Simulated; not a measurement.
Values are calculated unless marked as measured or tabulated.
K IX, 11 electrons, occupied as [He] 2s2 2p(1/2: 2, 3/2: 3) 3s2 (not the ground configuration). Level of theory: Dirac Kohn-Sham, relativistic LDA (MacDonald-Vosko exchange, VWN5 correlation), spin-unpolarised, spherical densities, finite nucleus; Fermi nuclear charge, rms radius 3.4349 fm (a radial shooting solver on a logarithmic mesh with Libxc functionals).

Unscreened Slater integrals over Kohn-Sham orbitals (eV). Large and small components are both included.

F0(3s1/2,3s1/2): 23.815
F0(3s1/2,2p3/2): 31.307
G1(3s1/2,2p3/2): 2.9748
F0(3s1/2,2p1/2): 31.335
G1(3s1/2,2p1/2): 2.9775
F0(3s1/2,2s1/2): 30.808
G0(3s1/2,2s1/2): 2.3729
F0(2p3/2,2p3/2): 73.631
F2(2p3/2,2p3/2): 34.579
F0(2p3/2,2p1/2): 73.883
G2(2p3/2,2p1/2): 34.580
F0(2p3/2,2s1/2): 68.476
G1(2p3/2,2s1/2): 39.893
F0(2p1/2,2p1/2): 74.138
F0(2p1/2,2s1/2): 68.667
G1(2p1/2,2s1/2): 39.846
F0(2s1/2,2s1/2): 65.103

Cost: the calculation behind this took 0.03 s (wall time) on one thread (processor not recorded).
